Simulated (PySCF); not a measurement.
BiF$_{2}$, charge +1, singlet, at a GFN2-xTB geometry (such geometries of metal compounds can be far from the true shape) (core potentials on Bi).

The PySCF input:
```python
from pyscf import gto, scf, dft

mol = gto.M(
    atom='''
Bi    0.214011    0.095505    0.087378
F    -1.103766    0.603394   -1.257362
F    -0.869888   -1.484165    0.451543
''',
    basis='def2-svpd',
    ecp={'Bi': 'def2-svpd'},
    charge=1,
    spin=0,
    verbose=4,
)

mf = dft.RKS(mol)
mf.xc = 'pbe0'
mf = mf.density_fit(auxbasis='def2-universal-jkfit')
mf.kernel()
```

Task: What does this run give for the nuclear repulsion energy, total energy, Mulliken (on the basis functions themselves) charges in atom order, HOMO-LUMO gap, number of basis functions, HOMO energy?

Result: 
| Property | Result |
|---|---|
| nuclear repulsion energy | 128.1725 Eh |
| total energy | -413.7005 Eh |
| Mulliken (on the basis functions themselves) charges in atom order | Bi1 2.14, F2 -0.57, F3 -0.57 |
| HOMO-LUMO gap | 6.43 eV |
| number of basis functions | 78 |
| HOMO energy | -17.26 eV |
